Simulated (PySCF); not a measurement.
Compound: C3H11NSi2.
Cartesian coordinates in Å at the PBE0-D3(BJ)/def2-SVP level; atoms count from 1:
```
atom  x, y, z in Å
C1     2.2609   -0.2874   -0.1362
N2     1.0695    0.5266   -0.1309
Si3   -0.3066    0.2232    0.8766
C4    -1.8104    1.2116    0.2764
Si5   -2.6496   -0.4618   -0.0901
C6    -1.1241   -1.4470    0.4886
H7     2.7648   -0.2559   -1.1171
H8     1.9919   -1.3406    0.0451
H9     3.0079   -0.0070    0.6322
H10    1.2271    1.4913   -0.4032
H11   -0.0635    0.3835    2.3532
H12   -2.3133    1.8347    1.0306
H13   -1.6250    1.8239   -0.6197
H14   -3.8731   -0.7097    0.7355
H15   -2.9973   -0.6655   -1.5313
H16   -1.2897   -2.1209    1.3420
H17   -0.6285   -2.0119   -0.3163
```

Computed with PySCF, TDDFT CAM-B3LYP/def2-SVPD, vertical, gas phase, core orbitals frozen in the response.

Ground-to-excited transition dipoles (e·a0, same axes as the geometry; the sign carries no meaning), for the states with f of 0.002 or more among the lowest 9:

| state | E (eV) | μx | μy | μz |
| --- | --- | --- | --- | --- |
| S3 | 6.577 | -0.102 | -0.028 | 0.087 |
| S4 | 6.924 | 0.149 | -0.073 | -0.227 |
| S5 | 6.992 | -0.066 | -0.057 | 0.224 |
| S6 | 7.387 | -0.184 | -0.072 | -0.132 |
| S7 | 7.412 | 0.310 | 0.144 | 0.287 |
| S8 | 7.588 | 0.080 | -0.097 | 0.059 |
| S9 | 7.607 | 0.250 | 0.082 | -0.050 |

(1) Work out the oscillator strengths.

(2) What angle do the transition dipoles of S6 and S9 make?

(3) What peak molar absorption coefficient would the strongest computed level give as a lone Gaussian band 0.3 eV wide at half height?

Answers

(1) f = (2/3) ΔE |μ|² with ΔE in hartree (27.2114 eV).

```tsv
state	|μ|² (au)	|μ| (D)	f
S3	0.019	0.35	0.003
S4	0.079	0.71	0.013
S5	0.058	0.61	0.010
S6	0.057	0.60	0.010
S7	0.199	1.13	0.036
S8	0.019	0.35	0.004
S9	0.072	0.68	0.013
```

(2) |cos θ| = |μa·μb| / (|μa| |μb|) = 0.71, so θ ≈ 45° (taken between 0 and 90°, since the signs are arbitrary).

(3) ε(max) = 2.175×10⁸ f / FWHM, with the width in cm⁻¹. S7: 2.175×10⁸ × 0.0362 / 2420 ≈ 3300 L mol⁻¹ cm⁻¹.

The vertical ionisation energy (ΔSCF) is 8.69 eV, 1.09 eV above S9.

The run took 1.8 min of wall time on an x86-64 server with one thread (shared host).

One conformer stands for the species.

Without π bonds the low states may be Rydberg-like; a valence basis with one diffuse set may place them up to an eV too high.
